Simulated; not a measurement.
Species: Bk VII. Configuration: [Rn] 5f5 (the NIST ground configuration).

All-electron calculation, Dirac Kohn-Sham, PBE, spin-unpolarised, spherical densities, point nucleus; open shells fill j = l - 1/2 first. Program: a radial shooting solver on a logarithmic mesh with Libxc functionals.

Energy parts (eV):
| part | energy |
|---|---|
| total | -876793.49 |
| kinetic | 1112142.06 |
| electron-nucleus | -2291268.63 |
| Hartree | 316646.00 |
| exchange-correlation | -14312.92 |

Orbitals (lengths in bohr, moments of r in powers of bohr; <r^-3> diverges for s and p1/2; r(90%) holds 90 % of the orbital's charge):
| orbital | occ. | eigenvalue (eV) | <r^4> | r(90%) | <r^-3> | small-component weight |
|---|---|---|---|---|---|---|
| 1s1/2 | 2 | -132094.0 | 1.462e-07 | 0.0234 | - | 1.45e-01 |
| 2s1/2 | 2 | -25244.95 | 0.00001931 | 0.0826 | - | 3.45e-02 |
| 2p1/2 | 2 | -24374.09 | 0.00001088 | 0.0712 | - | 3.46e-02 |
| 2p3/2 | 4 | -19371.84 | 0.00002260 | 0.0857 | 42900 | 2.86e-02 |
| 3s1/2 | 2 | -6542.701 | 0.0006860 | 0.201 | - | 1.19e-02 |
| 3p1/2 | 2 | -6149.150 | 0.0005770 | 0.193 | - | 1.19e-02 |
| 3p3/2 | 4 | -4980.370 | 0.0009812 | 0.220 | 10890 | 1.01e-02 |
| 3d3/2 | 4 | -4375.164 | 0.0006122 | 0.196 | 1949 | 9.98e-03 |
| 3d5/2 | 6 | -4145.903 | 0.0007099 | 0.203 | 1451 | 9.56e-03 |
| 4s1/2 | 2 | -1780.425 | 0.01355 | 0.420 | - | 4.42e-03 |
| 4p1/2 | 2 | -1600.824 | 0.01363 | 0.422 | - | 4.31e-03 |
| 4p3/2 | 4 | -1287.871 | 0.02190 | 0.474 | 2962 | 3.63e-03 |
| 4d3/2 | 4 | -1007.656 | 0.02225 | 0.478 | 503.2 | 3.41e-03 |
| 4d5/2 | 6 | -951.2965 | 0.02526 | 0.494 | 363.9 | 3.25e-03 |
| 4f5/2 | 6 | -582.3819 | 0.02453 | 0.491 | 92.89 | 2.91e-03 |
| 4f7/2 | 8 | -567.0385 | 0.02606 | 0.499 | 86.30 | 2.84e-03 |
| 5s1/2 | 2 | -469.0936 | 0.2263 | 0.846 | - | 1.50e-03 |
| 5p1/2 | 2 | -396.5883 | 0.2644 | 0.881 | - | 1.40e-03 |
| 5p3/2 | 4 | -317.2784 | 0.4247 | 0.991 | 749.0 | 1.15e-03 |
| 5d3/2 | 4 | -211.5182 | 0.6525 | 1.11 | 109.1 | 9.53e-04 |
| 5d5/2 | 6 | -199.5106 | 0.7457 | 1.15 | 77.88 | 9.00e-04 |
| 5f5/2 | 5 | -83.0246 | 2.686 | 1.58 | 11.96 | 5.33e-04 |
| 5f7/2 | 0 | -81.1253 | 2.891 | 1.61 | 10.96 | 5.16e-04 |
| 6s1/2 | 2 | -129.7369 | 4.336 | 1.77 | - | 4.14e-04 |
| 6p1/2 | 2 | -106.3422 | 6.107 | 1.93 | - | 3.52e-04 |
| 6p3/2 | 4 | -90.3562 | 9.890 | 2.18 | 149.1 | 2.81e-04 |
| 6d3/2 | 0 | -60.8585 | 22.95 | 2.70 | 17.07 | 1.89e-04 |
| 6d5/2 | 0 | -58.9834 | 25.74 | 2.78 | 12.26 | 1.79e-04 |
| 7s1/2 | 0 | -53.5077 | 66.05 | 3.49 | - | 1.26e-04 |

The highest occupied level is 5f5/2 at -83.025 eV. The density falls to 0.001 e/bohr^3 at r = 3.03 bohr. For comparison, the ionisation energy in NIST's Atomic Spectra Database is 90 eV (theoretical). In exact Kohn-Sham theory the highest level is minus the ionisation energy, but local and semilocal functionals leave it too shallow, through self-interaction and a potential that decays too fast; potentials with the right tail come closer. Summed over all electrons, <r^2> = 39.55 bohr^2, which gives a Langevin (diamagnetic) susceptibility term of -31.3 x 10^-6 cm^3/mol.

Beside tabulated values, note that spin-unpolarised runs miss the spin-polarisation part of the exchange energy of open shells.

Run time: the calculation behind this took 0.23 s of wall time on one thread (processor not recorded).
